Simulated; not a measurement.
Born–Oppenheimer molecular dynamics of C3H10S2Si (16 atoms, charge 0, multiplicity 1). It starts from a relaxed structure.

Theory: RKS PBE0/6-31G*.

- ensemble: NVE (velocity Verlet)
- time step: 0.25 fs
- steps asked: 300
- starting velocities drawn for: 300 K
- seed: 134372

Frames 2.5 fs apart, positions in Å, forces in eV/Å.

Velocities at 42.5 fs (Å/ps):

```
C -1.95 0.12 -3.31
Si 1.07 -0.48 1.40
C -0.45 2.58 1.23
S 0.27 0.75 1.02
C -0.47 -5.40 0.32
S -1.21 0.75 -0.94
H -15.68 -23.47 7.02
H 20.94 20.74 -10.28
H -5.43 -4.93 11.30
H -5.88 2.28 -12.88
H -8.72 -5.85 -11.05
H -0.45 4.38 1.97
H 7.52 -3.47 -3.17
H 33.00 7.99 -4.30
H 3.63 1.25 -4.91
H 5.21 -0.89 5.96
```

```xyz
16
Properties=species:S:1:pos:R:3:forces:R:3 time_fs=42.5 energy_less_start_eV=0.299 T=135
C 0.671 -2.324 -0.874 0.00 -0.28 0.14
Si 0.597 -0.607 -0.129 -0.18 1.40 0.33
C 1.087 0.658 -1.442 -0.15 -0.25 0.01
S -1.447 -0.159 0.492 0.09 -0.14 -0.27
C -1.208 1.482 1.293 -0.76 -1.12 0.25
S -2.720 1.981 2.179 -0.20 0.36 -0.09
H -0.295 -2.763 -1.140 -0.21 0.20 0.26
H 1.168 -3.019 -0.198 0.14 -0.22 -0.01
H 1.217 -2.277 -1.818 0.31 0.05 0.02
H 1.457 -0.192 1.102 -0.37 -0.78 -0.69
H 0.435 0.623 -2.321 0.01 -0.12 0.01
H 2.116 0.483 -1.766 0.14 0.08 -0.06
H 1.015 1.664 -1.032 0.11 0.24 0.07
H -1.031 2.264 0.563 0.26 0.16 -0.03
H -0.410 1.334 2.004 0.52 0.45 0.15
H -3.114 0.792 2.679 0.30 -0.06 -0.08
16
Properties=species:S:1:pos:R:3:forces:R:3 time_fs=45 energy_less_start_eV=0.304 T=132
C 0.665 -2.324 -0.882 -0.99 -0.55 0.60
Si 0.599 -0.607 -0.126 -0.70 1.21 -0.47
C 1.085 0.663 -1.439 -0.39 -0.57 -0.67
S -1.447 -0.158 0.494 0.08 -0.29 -0.33
C -1.211 1.466 1.294 0.18 0.14 -0.25
S -2.724 1.983 2.176 -0.01 0.24 -0.19
H -0.327 -2.810 -1.112 0.85 0.63 0.41
H 1.225 -2.977 -0.220 0.03 -0.44 0.23
H 1.216 -2.286 -1.800 0.41 0.17 -0.76
H 1.435 -0.208 1.054 0.10 -0.59 0.02
H 0.419 0.606 -2.340 0.49 0.04 0.67
H 2.119 0.496 -1.763 0.04 0.00 -0.08
H 1.035 1.667 -1.036 -0.06 0.44 0.11
H -0.948 2.278 0.560 -0.42 -0.71 0.66
H -0.388 1.348 1.998 0.11 0.24 0.13
H -3.092 0.789 2.691 0.29 0.03 -0.10
16
Properties=species:S:1:pos:R:3:forces:R:3 time_fs=47.5 energy_less_start_eV=0.301 T=134
C 0.655 -2.328 -0.886 0.65 -0.38 0.51
Si 0.600 -0.604 -0.123 -1.25 0.77 -1.42
C 1.081 0.666 -1.440 0.23 0.01 0.00
S -1.446 -0.157 0.495 0.07 -0.43 -0.35
C -1.213 1.452 1.294 0.96 0.46 0.42
S -2.727 1.986 2.174 0.21 0.17 -0.32
H -0.317 -2.823 -1.061 0.36 0.29 0.12
H 1.281 -2.959 -0.232 -0.42 -0.12 -0.03
H 1.234 -2.286 -1.819 -0.33 0.14 -0.09
H 1.420 -0.259 1.010 0.72 -0.28 0.94
H 0.429 0.592 -2.325 0.13 0.12 0.20
H 2.123 0.509 -1.765 -0.15 -0.06 -0.02
H 1.053 1.691 -1.036 -0.17 -0.17 -0.15
H -0.888 2.256 0.591 -0.73 -0.46 0.25
H -0.359 1.377 1.998 -0.48 -0.06 -0.03
H -3.053 0.787 2.697 0.18 0.00 -0.03
16
Properties=species:S:1:pos:R:3:forces:R:3 time_fs=50 energy_less_start_eV=0.341 T=112
C 0.648 -2.332 -0.889 2.47 0.40 0.36
Si 0.598 -0.600 -0.123 -1.05 0.50 -1.31
C 1.079 0.669 -1.440 0.91 0.40 0.94
S -1.445 -0.156 0.496 0.09 -0.56 -0.34
C -1.210 1.439 1.296 0.63 0.01 1.31
S -2.729 1.989 2.170 0.39 0.05 -0.42
H -0.289 -2.822 -1.005 -0.87 -0.42 -0.24
H 1.314 -2.949 -0.243 -0.57 0.05 -0.14
H 1.234 -2.278 -1.844 -0.84 0.03 0.47
H 1.444 -0.328 1.016 0.61 -0.19 0.83
H 0.445 0.583 -2.299 -0.53 0.08 -0.65
H 2.120 0.517 -1.768 -0.11 -0.12 0.00
H 1.060 1.707 -1.044 -0.22 -0.45 -0.24
H -0.869 2.211 0.633 -0.49 0.61 -0.84
H -0.356 1.402 1.999 -0.46 -0.36 0.18
H -3.003 0.785 2.703 0.04 -0.03 0.08
16
Properties=species:S:1:pos:R:3:forces:R:3 time_fs=52.5 energy_less_start_eV=0.228 T=174
C 0.653 -2.336 -0.889 0.98 0.52 0.51
Si 0.595 -0.594 -0.126 -0.20 0.28 -0.26
C 1.081 0.674 -1.437 0.39 -0.06 0.31
S -1.444 -0.157 0.497 0.11 -0.65 -0.29
C -1.204 1.426 1.304 0.03 0.41 0.86
S -2.732 1.992 2.166 0.48 -0.20 -0.40
H -0.303 -2.839 -0.960 -0.27 -0.08 -0.25
H 1.316 -2.938 -0.262 -0.12 -0.21 0.17
H 1.189 -2.268 -1.847 -0.50 -0.04 -0.07
H 1.502 -0.408 1.067 -0.18 -0.18 -0.19
H 0.434 0.580 -2.305 -0.21 0.08 -0.19
H 2.112 0.519 -1.771 0.11 -0.16 -0.04
H 1.055 1.701 -1.064 -0.21 0.09 0.01
H -0.880 2.196 0.631 -0.37 0.61 -0.80
H -0.378 1.407 2.010 0.05 -0.44 0.49
H -2.951 0.782 2.713 -0.09 0.05 0.15
16
Properties=species:S:1:pos:R:3:forces:R:3 time_fs=55 energy_less_start_eV=0.244 T=166
C 0.662 -2.336 -0.886 -1.21 0.20 0.88
Si 0.590 -0.588 -0.130 0.43 -0.10 0.50
C 1.085 0.678 -1.431 -0.30 -0.48 -0.68
S -1.442 -0.159 0.497 0.09 -0.68 -0.21
C -1.198 1.416 1.317 -0.04 1.51 -0.28
S -2.733 1.994 2.161 0.47 -0.50 -0.30
H -0.331 -2.860 -0.930 0.81 0.54 -0.15
H 1.310 -2.940 -0.270 0.31 -0.39 0.31
H 1.115 -2.260 -1.856 0.09 -0.08 -0.80
H 1.550 -0.499 1.108 -0.73 0.00 -0.86
H 0.412 0.581 -2.321 0.40 0.07 0.61
H 2.109 0.512 -1.776 0.13 -0.09 -0.03
H 1.037 1.699 -1.083 -0.11 0.50 0.21
H -0.913 2.212 0.588 -0.36 -0.45 0.40
H -0.399 1.387 2.048 0.23 -0.24 0.25
H -2.904 0.782 2.731 -0.21 0.20 0.16
16
Properties=species:S:1:pos:R:3:forces:R:3 time_fs=57.5 energy_less_start_eV=0.236 T=170
C 0.666 -2.336 -0.880 -0.76 0.11 0.31
Si 0.587 -0.582 -0.133 0.61 -0.49 0.61
C 1.087 0.680 -1.429 -0.15 0.10 -0.44
S -1.440 -0.162 0.496 0.04 -0.64 -0.12
C -1.192 1.413 1.328 -0.07 1.43 -0.24
S -2.733 1.996 2.155 0.42 -0.64 -0.17
H -0.318 -2.853 -0.910 0.42 0.37 -0.05
H 1.320 -2.961 -0.264 0.12 0.03 -0.19
H 1.044 -2.257 -1.904 0.10 -0.19 0.02
H 1.556 -0.589 1.102 -0.76 0.26 -0.84
H 0.410 0.586 -2.305 0.27 -0.04 0.38
H 2.112 0.500 -1.783 -0.07 0.06 0.07
H 1.014 1.721 -1.092 0.09 -0.08 0.07
H -0.966 2.206 0.564 0.06 -0.60 0.83
H -0.408 1.353 2.099 -0.05 0.07 -0.42
H -2.870 0.794 2.759 -0.29 0.26 0.17
16
Properties=species:S:1:pos:R:3:forces:R:3 time_fs=60 energy_less_start_eV=0.282 T=145
C 0.666 -2.335 -0.872 0.61 0.45 -0.54
Si 0.584 -0.577 -0.134 0.30 -0.75 0.04
C 1.089 0.683 -1.429 0.37 0.61 0.50
S -1.439 -0.166 0.495 0.00 -0.51 -0.03
C -1.187 1.417 1.339 -0.59 0.10 0.60
S -2.733 1.996 2.150 0.34 -0.56 -0.07
H -0.285 -2.827 -0.892 -0.86 -0.32 0.08
H 1.337 -2.981 -0.267 -0.11 0.40 -0.55
H 0.978 -2.266 -1.950 0.10 -0.22 0.96
H 1.521 -0.664 1.048 -0.24 0.46 -0.12
H 0.422 0.589 -2.271 -0.37 -0.18 -0.51
H 2.113 0.491 -1.786 -0.12 0.17 0.11
H 0.996 1.740 -1.097 0.27 -0.53 -0.04
H -1.014 2.171 0.584 0.66 0.41 0.02
H -0.419 1.322 2.127 -0.03 0.31 -0.64
H -2.853 0.820 2.797 -0.31 0.18 0.20
16
Properties=species:S:1:pos:R:3:forces:R:3 time_fs=62.5 energy_less_start_eV=0.327 T=120
C 0.669 -2.331 -0.867 -0.19 0.43 -0.66
Si 0.583 -0.574 -0.135 -0.34 -0.80 -0.93
C 1.093 0.688 -1.427 0.07 0.17 0.40
S -1.437 -0.172 0.495 -0.04 -0.33 0.06
C -1.184 1.421 1.352 -1.23 -0.72 0.48
S -2.732 1.996 2.144 0.24 -0.37 0.01
H -0.295 -2.816 -0.869 -0.62 -0.27 0.23
H 1.349 -2.980 -0.301 0.08 0.21 -0.26
H 0.920 -2.286 -1.947 0.35 -0.09 0.52
H 1.472 -0.713 0.990 0.60 0.50 0.97
H 0.415 0.581 -2.263 -0.29 -0.15 -0.46
H 2.107 0.492 -1.783 0.10 0.14 0.02
H 0.992 1.731 -1.102 0.25 -0.08 0.09
H -1.026 2.158 0.606 0.85 0.95 -0.52
H -0.429 1.309 2.121 0.43 0.33 -0.13
H -2.854 0.856 2.847 -0.26 0.07 0.19
16
Properties=species:S:1:pos:R:3:forces:R:3 time_fs=65 energy_less_start_eV=0.301 T=134
C 0.671 -2.326 -0.865 -1.96 0.05 0.00
Si 0.580 -0.572 -0.139 -0.32 -0.77 -0.98
C 1.096 0.695 -1.423 -0.60 -0.58 -0.49
S -1.436 -0.178 0.494 -0.05 -0.10 0.14
C -1.188 1.423 1.367 -0.92 0.08 -0.91
S -2.730 1.995 2.138 0.12 -0.22 0.11
H -0.337 -2.818 -0.833 0.66 0.25 0.25
H 1.368 -2.968 -0.348 0.36 -0.16 0.24
H 0.882 -2.312 -1.917 0.50 0.08 -0.74
H 1.457 -0.731 0.985 0.72 0.52 1.13
H 0.394 0.566 -2.277 0.41 0.05 0.34
H 2.107 0.501 -1.779 0.20 0.07 -0.06
H 1.004 1.719 -1.102 0.11 0.55 0.23
H -0.990 2.192 0.606 0.38 -0.10 0.42
H -0.415 1.314 2.107 0.54 0.21 0.24
H -2.871 0.898 2.907 -0.13 0.08 0.07
16
Properties=species:S:1:pos:R:3:forces:R:3 time_fs=67.5 energy_less_start_eV=0.224 T=177
C 0.663 -2.321 -0.863 -1.46 -0.32 -0.10
Si 0.577 -0.572 -0.144 0.53 -0.72 0.10
C 1.097 0.698 -1.421 -0.36 -0.26 -0.48
S -1.434 -0.184 0.493 -0.06 0.14 0.20
C -1.196 1.424 1.378 0.40 0.39 -0.97
S -2.728 1.993 2.132 -0.07 -0.07 0.25
H -0.345 -2.808 -0.782 0.79 0.19 0.14
H 1.404 -2.962 -0.385 0.00 0.06 0.25
H 0.871 -2.333 -1.924 0.20 0.18 -0.53
H 1.479 -0.719 1.041 -0.03 0.58 0.11
H 0.394 0.553 -2.276 0.47 0.20 0.40
H 2.118 0.514 -1.778 -0.03 0.03 0.01
H 1.021 1.734 -1.090 0.00 0.12 0.05
H -0.931 2.224 0.627 -0.20 -0.72 0.77
H -0.374 1.333 2.102 -0.23 0.07 -0.08
H -2.894 0.944 2.971 0.04 0.14 -0.11
16
Properties=species:S:1:pos:R:3:forces:R:3 time_fs=70 energy_less_start_eV=0.254 T=160
C 0.649 -2.316 -0.861 0.67 -0.25 -0.94
Si 0.576 -0.574 -0.149 1.14 -0.48 0.95
C 1.097 0.701 -1.421 0.50 0.44 0.41
S -1.433 -0.190 0.493 -0.05 0.35 0.23
C -1.201 1.427 1.384 1.09 -0.35 -0.10
S -2.727 1.992 2.127 -0.27 0.19 0.29
H -0.314 -2.791 -0.724 -0.33 -0.44 0.07
H 1.439 -2.952 -0.407 -0.49 0.43 0.08
H 0.872 -2.344 -1.957 -0.28 0.24 0.62
H 1.502 -0.673 1.105 -0.59 0.49 -0.75
H 0.419 0.551 -2.255 -0.18 0.18 -0.37
H 2.126 0.529 -1.776 -0.20 -0.03 0.08
H 1.040 1.755 -1.075 -0.08 -0.53 -0.18
H -0.882 2.218 0.688 -0.40 -0.16 -0.06
H -0.345 1.355 2.095 -0.73 -0.17 -0.12
H -2.916 0.999 3.029 0.20 0.08 -0.21
```

Of the whole run (75 fs, mean temperature of the second half 144 K): The conserved energy stayed within 0.035 meV per atom of its start (net change 0.014 meV per atom), so the integration is sound. Over the second half the temperature averaged 0.48 of the 300 K drawn at the start: a run that starts near a minimum puts about half its kinetic energy into the potential. A run of 0.075 ps of so small a system gives no equilibrium averages.

Time of the run: 30 min on 2 threads of Arm Neoverse N1 (shared host), peak memory 0.28 GiB.
